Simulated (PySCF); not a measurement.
Al2(mu-H)2(Cl)4 (Al2Cl4H2), SMILES [Cl][AlH][Cl].[Cl][AlH][Cl] (of the two monomers; the molecule is their bridged dimer), neutral, multiplicity 1.

Geometry optimised at B3LYP-D3(BJ)/def2-SVP. The isomer is the one that the SMILES or the coordinates give; other isomers of the formula were not compared.

Two levels are set side by side: PBE/def2-TZVP (PySCF) and CAM-B3LYP/def2-TZVP (PySCF). Same geometry, gas phase. Differences are taken from unrounded values.

```
quantity                       PBE
---------------------------  -----
orbital gap (eV)              5.47
highest occupied level (eV)  -8.10
lowest empty level (eV)      -2.63
mean polarisability (bohr³)   99.6
```

### Question
These are the PBE values. What does CAM-B3LYP give? (An estimate is asked for; the answer gives what the named calculation found.)

### Answer

```tsv
quantity	CAM-B3LYP	PBE minus CAM-B3LYP
orbital gap (eV)	10.11	-4.64
highest occupied level (eV)	-10.84	2.75
lowest empty level (eV)	-0.73	-1.90
mean polarisability (bohr³)	93.1	6.5
```

Without exact exchange PBE keeps part of each electron's self-repulsion, which lifts occupied levels and narrows the gap. Loosely held outer electrons make PBE densities more polarisable. Differences between two approximate levels are no errors against the true value.

Rough cost on one machine, each run with all the roots and properties that it gave: CAM-B3LYP against PBE within a factor of 2.
